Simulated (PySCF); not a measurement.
Structure from NMR data

Molecular formula: C$_{8}$H$_{8}$F$_{2}$. Simulated spectra:

1H NMR (400 MHz, computed): δ 6.85 (m, 1H), 6.72 (m, 1H), 6.64 (m, 1H), 6.40 (d, 1H), 1.69 (m, 2H), 1.68 (m, 2H).

13C{1H} NMR (computed): δ 149.1, 146.8, 146.6, 134.3, 118.8, 41.4, 16.6 (2C).

Theoretical values (PySCF 2.14): shieldings: GIAO PBE0/pcSseg-1, structure optimised with GFN2-xTB. Rapidly exchanging positions averaged, one conformer, no relativistic terms, in vacuum.

Shifts are taken against calculated references (same method and geometry level): TMS for 1H (σ = 31.72 ppm), 13C (σ = 186.93 ppm).

**Question.** Which of these isomers gave the spectra?
A. C[C@@]12C=C(F)[C@@H](C=C1F)C2
B. FC(F)Cc1ccccc1
C. FC(F)C1=CC2(C=C1)CC2
D. CC(F)(F)c1ccccc1

**Answer.** C. 

- Rings plus π bonds: 4 (2 rings in the answer).
- 7 carbon signals for 8 carbons: some carbons are equivalent by symmetry or fast rotation.
- Carbon types of the structure: 2 × C, 4 × CH, 2 × CH2, which accounts for all hydrogens.
- δC 149.1, 146.8, 134.3: alkene CH; as expected for a trigonal carbon in a double bond.
- δC 146.6: fully substituted alkene carbon; as expected for a trigonal carbon in a double bond.
- δC 118.8: allylic sp3 CH bonded to 2 F; 2 electronegative neighbours deshield it.
- δH 6.85: hydrogen on an allylic sp3 CH bonded to 2 F; its carbon carries F, hence the downfield position.
- δH 6.72, 6.64, 6.40: hydrogen on an alkene CH; a vinylic proton, deshielded by the sp2 carbon and the C=C anisotropy.

The others: CC(F)(F)c1ccccc1 would give 6 carbon signals, not 7; C[C@@]12C=C(F)[C@@H](C=C1F)C2 would give 8 carbon signals, not 7; FC(F)Cc1ccccc1 would give 6 carbon signals, not 7.

Splittings by 19F in the carbon and heteronuclear signals aren't shown, as no couplings were computed. Shifts are as computed. Against solution values, carbons near 30 ppm lie about +3 ppm off and those near 130 ppm about +5 ppm. Of 1211 compounds with measured shifts, 218 miss one by over three times the rms of a fit or turn the order of signals round; such compounds aren't used in these exercises. Multiplicities follow the n + 1 count of equivalent neighbours, as no J values were calculated; m marks all less simple cases, F and P coupling included.

Timing: 4 timed runs behind this (PBE0/pcSseg-1 NMR shielding; inputs of 18 atoms) needed 35 to 76 s of wall time each, on one thread of Arm Neoverse N1 (where recorded). Some hosts were shared with other jobs.
